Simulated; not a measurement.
## Two structures, one formula

Two isomers of C$_{2}$H$_{3}$ClMg, closed shell, relaxed at PBE0-D4/def2-TZVP (vibrations not checked).

A:

| atom | x (Å) | y (Å) | z (Å) |
| --- | --- | --- | --- |
| C1 | 0.1085 | 1.2522 | -0.3363 |
| C2 | 0.5484 | 0.1611 | 0.2968 |
| Mg3 | -0.4435 | -1.6404 | 0.2487 |
| Cl4 | -1.5260 | -3.5412 | 0.1752 |
| H5 | 0.6384 | 2.2049 | -0.3073 |
| H6 | -0.8078 | 1.2675 | -0.9246 |
| H7 | 1.4821 | 0.2959 | 0.8476 |

B:

Mg1  (0.061, 1.736, -0.723)
C2  (0.141, -0.318, -0.462)
C3  (-0.120, -0.876, 0.712)
Cl4  (-0.077, -2.595, 1.029)
H5  (-0.009, 3.422, -0.919)
H6  (0.397, -1.019, -1.258)
H7  (-0.393, -0.349, 1.621)
(Å)

Basis: def2-TZVPP; cores frozen in the correlated methods. The outer core shell of Li, Na, Mg and K is correlated. The def2 sets are not built for correlating such inner shells, so the correlated values are less sure here. B3LYP uses VWN-RPA correlation.

Q: Which structure is lower at CCSD(T), and by how much? (To be estimated.)

A: The calculation gives: A, by 2.492 eV (electronic energy, against the other). By their contacts, A is C₂H₃ClMg ([CH2][CH][Mg][Cl]) and B is C₂H₃ClMg ([MgH][CH][CH][Cl]).

All methods give the same order:

```tsv
method	E(B) − E(A) (eV)
PBE-D4	2.294
r2SCAN-D4	2.456
PBE0-D4	2.416
B3LYP-D4	2.443
wB97M-V	2.481
HF	2.733
MP2	2.527
CCSD	2.546
CCSD(T)	2.492
```

No T1 diagnostic of these runs exceeds 0.011.

Labels in which every atom is bracketed show which atoms are joined, not bond orders.

Wall time of the runs with 7 atoms in the input: PBE-D4/def2-TZVPP (2 runs), 2 s each; B3LYP-D4/def2-TZVPP (2 runs), 2.5 to 2.7 s each; PBE0-D4/def2-TZVPP (2 runs), 2.6 to 2.8 s each; r2SCAN-D4/def2-TZVPP (2 runs), 4.4 s each; wB97M-V/def2-TZVPP (2 runs), 9 s each; CCSD(T)/def2-TZVPP (2 runs), 61 s each. They ran on 2 threads of Arm Neoverse V1. This isn't a like-for-like benchmark. The hosts were shared, and the program was a development build.
